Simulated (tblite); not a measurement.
Record of a relaxation.

Species: C6H13OPSi.
Atom-mapped SMILES: `[CH3:1][CH2:2][CH2:3][P@:4]1(=[O:5])[C:6]([CH3:7])=[C:8]1[SiH3:9]` (hydrogens: H10, H11, H12 on C1; H13, H14 on C2; H15, H16 on C3; H17, H18, H19 on C7; H20, H21, H22 on Si9)

Computed with GFN2-xTB (tblite), gas phase: L-BFGS steps from a force-field or distance-geometry start until the largest atomic force falls under 0.01 eV/Å. 4 of its 126 geometries are shown.

Step 0: E = -753.8031 eV, largest atomic force 7.813 eV/Å
```
atom  x, y, z in Å  |  force x, y, z in eV/Å
C1      2.755    0.869   -0.133   -0.472   0.407  -0.201
C2      2.432   -0.550    0.284    0.506  -0.101   0.683
C3      0.985   -0.924    0.054    0.988  -0.462  -1.123
P4     -0.174    0.022    1.039    5.428  -1.190   5.492
O5      0.106    0.092    2.522   -0.223   0.420  -1.519
C6     -1.667   -0.608    0.509   -1.496  -2.688   0.229
C7     -2.517   -1.760    0.558   -1.297  -0.790  -0.164
C8     -1.437    0.619    0.128   -1.479  -0.880  -0.131
Si9    -1.913    2.026   -0.691   -2.259   6.079  -3.272
H10     3.804    1.088    0.027    0.101   0.019  -0.005
H11     2.518    1.021   -1.194    0.098  -0.017   0.237
H12     2.164    1.593    0.451    0.073  -0.285  -0.113
H13     3.074   -1.242   -0.257    0.099  -0.131  -0.181
H14     2.680   -0.674    1.353   -0.222   0.091  -0.257
H15     0.746   -0.789   -1.013   -0.079  -0.018   0.242
H16     0.842   -1.984    0.292   -0.021   0.029   0.114
H17    -2.756   -2.019    1.600    0.210   0.056  -0.222
H18    -2.030   -2.632    0.100   -0.019   0.194   0.169
H19    -3.457   -1.580    0.037   -0.188  -0.091  -0.083
H20    -2.566    1.720   -1.982    0.082  -0.118   0.190
H21    -2.865    2.860    0.105    0.305  -0.332  -0.169
H22    -0.735    2.871   -0.999   -0.135  -0.192   0.082
```

Step 42: E = -755.2218 eV, largest atomic force 0.094 eV/Å
```
atom  x, y, z in Å  |  force x, y, z in eV/Å
C1      2.678    0.930   -0.109    0.017  -0.024  -0.028
C2      2.665   -0.532    0.309   -0.002   0.010   0.012
C3      1.306   -1.160    0.046    0.011   0.013   0.001
P4      0.047   -0.294    1.071    0.010  -0.037  -0.010
O5      0.439    0.018    2.455   -0.036  -0.025  -0.022
C6     -1.617   -0.689    0.529    0.059   0.008   0.073
C7     -2.822   -1.533    0.504    0.018   0.001   0.036
C8     -1.246    0.547    0.126    0.022   0.014  -0.013
Si9    -2.030    2.014   -0.720   -0.005   0.011  -0.012
H10     3.632    1.389    0.141   -0.011   0.034   0.039
H11     2.523    1.039   -1.181   -0.058  -0.036  -0.004
H12     1.881    1.460    0.418    0.023  -0.026  -0.025
H13     3.438   -1.100   -0.216   -0.004   0.066   0.000
H14     2.868   -0.591    1.381    0.005  -0.020  -0.008
H15     1.006   -1.085   -0.999    0.020  -0.020   0.010
H16     1.301   -2.212    0.347   -0.013   0.024  -0.002
H17    -3.119   -1.789    1.521   -0.017   0.023   0.009
H18    -2.623   -2.466   -0.021    0.006  -0.026  -0.043
H19    -3.630   -0.999    0.009   -0.075  -0.024  -0.011
H20    -2.748    1.491   -1.884   -0.005  -0.011  -0.030
H21    -2.972    2.639    0.207    0.007   0.030   0.020
H22    -0.986    2.944   -1.143    0.028   0.016   0.007
```

Step 83: E = -755.2423 eV, largest atomic force 0.040 eV/Å
```
atom  x, y, z in Å  |  force x, y, z in eV/Å
C1      2.483    0.980   -0.149    0.006  -0.011  -0.001
C2      2.637   -0.465    0.297   -0.005  -0.013  -0.005
C3      1.342   -1.233    0.077    0.002  -0.003   0.006
P4      0.039   -0.409    1.081   -0.003   0.020  -0.034
O5      0.406   -0.097    2.471   -0.007  -0.013   0.019
C6     -1.629   -0.732    0.510   -0.003   0.001  -0.001
C7     -2.853   -1.547    0.504   -0.027  -0.024  -0.001
C8     -1.199    0.485    0.110    0.029   0.009   0.006
Si9    -1.843    2.034   -0.713    0.009  -0.016   0.027
H10     3.387    1.547    0.061   -0.003   0.007  -0.015
H11     2.271    1.038   -1.215   -0.005   0.005   0.004
H12     1.653    1.434    0.397    0.005   0.004  -0.003
H13     3.453   -0.952   -0.243    0.001   0.007   0.004
H14     2.871   -0.486    1.364    0.011   0.000  -0.011
H15     1.035   -1.242   -0.969   -0.004   0.009   0.028
H16     1.433   -2.262    0.435   -0.004   0.009   0.000
H17    -3.143   -1.778    1.530   -0.010  -0.003   0.013
H18    -2.677   -2.494   -0.007   -0.006  -0.003  -0.015
H19    -3.668   -1.016    0.013    0.025   0.010  -0.010
H20    -2.598    1.624   -1.899   -0.009  -0.021  -0.011
H21    -2.708    2.728    0.238   -0.007   0.025  -0.002
H22    -0.702    2.863   -1.101    0.005   0.000   0.002
```

Step 125: E = -755.2468 eV, largest atomic force 0.009 eV/Å
```
atom  x, y, z in Å  |  force x, y, z in eV/Å
C1      2.425    0.991   -0.173    0.001   0.003  -0.002
C2      2.627   -0.444    0.284    0.004   0.002   0.001
C3      1.343   -1.242    0.120   -0.001  -0.002   0.001
P4      0.042   -0.433    1.135   -0.002   0.001  -0.003
O5      0.400   -0.151    2.533   -0.007   0.003   0.003
C6     -1.621   -0.738    0.533   -0.002   0.000   0.000
C7     -2.851   -1.544    0.464   -0.003   0.000   0.000
C8     -1.177    0.485    0.165    0.000  -0.003   0.001
Si9    -1.792    2.026   -0.690   -0.003  -0.001  -0.001
H10     3.336    1.571   -0.045    0.002   0.008   0.000
H11     2.131    1.028   -1.220    0.002   0.002  -0.005
H12     1.635    1.450    0.425    0.006  -0.002   0.006
H13     3.432   -0.919   -0.283    0.001  -0.001  -0.003
H14     2.906   -0.448    1.340    0.003  -0.001   0.003
H15     1.007   -1.274   -0.915   -0.001  -0.007  -0.003
H16     1.465   -2.262    0.494   -0.002  -0.007   0.002
H17    -3.189   -1.790    1.471    0.003   0.000   0.000
H18    -2.663   -2.482   -0.060    0.002   0.002   0.001
H19    -3.635   -0.991   -0.054    0.001   0.001  -0.002
H20    -2.568    1.586   -1.853   -0.005   0.005   0.002
H21    -2.628    2.786    0.238   -0.001  -0.001   0.002
H22    -0.635    2.813   -1.119    0.002  -0.003  -0.002
```

**Question.** Summarise the path.

**Answer.** The energy falls by 139.29 kJ/mol from step 0 to step 125; nine tenths of that is first reached at step 21. It falls at every step. The largest force goes from 7.813 to 0.009 eV/Å. Among the bonds C8–Si9 changes most, from 1.696 to 1.867 Å; the atoms move by 0.447 Å rms after alignment.

The cost below is that of the whole relaxation. The run took 1.3 s of wall time on one thread, Arm Neoverse V1 (aarch64), no GPU, shared host with 32 logical CPUs at a one-minute load of 8.9.
